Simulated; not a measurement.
Reaction (formal exchange of groups at the Se–In bond): `[Cl][InH][SeH]` + `CBC` → `CBC[SeH]` + `[Cl][InH2]`

Calculated with an electronic-structure code (gas phase, PBE0-D4/def2-TZVP geometries, no zero-point term in ΔE). CCSD(T)/CBS adds triple-zeta CCSD(T) − MP2 to the extrapolated MP2 energy (def2 sets, frozen cores). Functionals use def2-TZVPP. B3LYP here is the variant with VWN-RPA as its local correlation; programs differ in this. def2 core potentials past Kr. For In, Se outer-core shells are correlated without core-valence functions, which leaves a few kJ/mol of doubt a bond. Scalar relativity is left out up to krypton. One conformer a species, not always the lowest. Close contacts that the SMILES don't draw, and that count in the energies: Se···B 2.35 Å in `CBC[SeH]`.

| level | ΔE (kJ/mol) |
| --- | --- |
| LDA (SPW92) | 119.2 |
| ωB97X-V | 138.2 |
| PBE | 130.8 |
| B3LYP | 147.0 |

Task: What does CCSD(T)/CBS give? (Estimate.)

Result: the program gave: +139.7 kJ/mol. The listed levels differ from it by -20.5, -1.5, -8.9, 7.3 kJ/mol.

Largest T1 diagnostic among the species: 0.014.

From BLYP to BHLYP (50 % exact exchange), in def2-TZVPP and without D4, ΔE moves by +10.3 kJ/mol. In def2-TZVPP, CCSD(T) changes the Hartree–Fock value by −38.6 kJ/mol (the triples alone add −5.6 kJ/mol) and MP2 changes it by −37.6 kJ/mol.

CCSD(T)/CBS has its own doubt, a few kJ/mol and more with outer-core shells, so smaller differences from it don't rank the levels.

Wall times of runs on species here (4 to 11 atoms): PBE0-D4/def2-TZVPP single point (4 runs), 0.8 to 4.3 s each; wB97X-V/def2-TZVPP single point (4 runs), 2.3 to 9.5 s each; CCSD(T)/def2-TZVPP single point (4 runs), 2 s to 2.2 min each; PBE0-D4/def2-TZVP vibrational analysis (4 runs), 5.5 s to 2 min each. They ran on 2 to 4 threads of Arm Neoverse V1 or Arm Neoverse V2 (where recorded). Some hosts were shared, and the program was a development build.
